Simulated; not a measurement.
Values are calculated unless marked as measured or tabulated.
Bk II, configuration [Rn] 5f9 6d1 (not the ground configuration). Level of theory: scalar-relativistic Kohn-Sham, PBEsol, spin-polarised, spherical densities, finite nucleus; open shells are filled with parallel spins first (spin-orbit coupling, left out, can overturn this in heavy ions); Fermi nuclear charge, rms radius 5.82 fm (estimated from 0.836 A^(1/3) + 0.57 fm) (a radial shooting solver on a logarithmic mesh with Libxc functionals).

Radial electron density D(r) = 4 pi r^2 rho(r):

| r (bohr) | D(r) (e/bohr) | spin D(r) |
|---|---|---|
| 0.002966 | 92.49 | -0.000197 |
| 0.003481 | 104.7 | -0.000219 |
| 0.004084 | 116.5 | -0.000238 |
| 0.004793 | 127.1 | -0.000256 |
| 0.00558 | 135.2 | -0.000271 |
| 0.006548 | 140.7 | -0.000287 |
| 0.007684 | 142.7 | -0.000310 |
| 0.009018 | 140.9 | -0.000351 |
| 0.01058 | 136.0 | -0.000424 |
| 0.01242 | 129.8 | -0.000551 |
| 0.01446 | 125.3 | -0.000737 |
| 0.01697 | 124.9 | -0.00101 |
| 0.01991 | 131.7 | -0.00133 |
| 0.02336 | 146.1 | -0.00162 |
| 0.02742 | 165.5 | -0.00171 |
| 0.03192 | 183.0 | -0.00138 |
| 0.03746 | 193.2 | -0.000191 |
| 0.04396 | 190.1 | 0.00258 |
| 0.05158 | 175.5 | 0.00843 |
| 0.06053 | 159.1 | 0.0208 |
| 0.07104 | 153.7 | 0.0471 |
| 0.0827 | 163.7 | 0.0972 |
| 0.09705 | 181.5 | 0.196 |
| 0.1139 | 187.9 | 0.363 |
| 0.1336 | 170.8 | 0.608 |
| 0.1568 | 139.8 | 0.903 |
| 0.184 | 119.9 | 1.17 |
| 0.2143 | 123.5 | 1.26 |
| 0.2514 | 137.1 | 1.09 |
| 0.2951 | 134.2 | 0.647 |
| 0.3463 | 106.7 | 0.152 |
| 0.4063 | 72.65 | -0.00557 |
| 0.473 | 52.93 | 0.473 |
| 0.5551 | 47.37 | 1.67 |
| 0.6514 | 45.57 | 3.19 |
| 0.7645 | 39.18 | 4.39 |
| 0.8971 | 29.78 | 4.84 |
| 1.053 | 21.85 | 4.50 |
| 1.226 | 16.77 | 3.72 |
| 1.438 | 12.75 | 2.74 |
| 1.688 | 9.058 | 1.88 |
| 1.981 | 5.726 | 1.24 |
| 2.324 | 3.186 | 0.821 |
| 2.728 | 1.591 | 0.547 |
| 3.175 | 0.7765 | 0.370 |
| 3.726 | 0.3635 | 0.235 |
| 4.373 | 0.1730 | 0.137 |
| 5.132 | 0.08035 | 0.0712 |
| 6.022 | 0.03391 | 0.0317 |
| 7.067 | 0.01213 | 0.0116 |
| 8.227 | 0.003680 | 0.00358 |
| 9.655 | 0.0007863 | 0.000771 |
| 11.33 | 0.0001185 | 0.000117 |

D(r) has 4 maxima, at r = 0.00768, 0.0393, 0.110, 0.268 bohr, and minima at 0.0159, 0.0694, 0.193 bohr, inside which lie 1.83, 10.79, 30.24 electrons.

Time and hardware: the run behind this took 0.47 s of wall time on one thread of Arm Neoverse N1. The host was shared with other jobs.
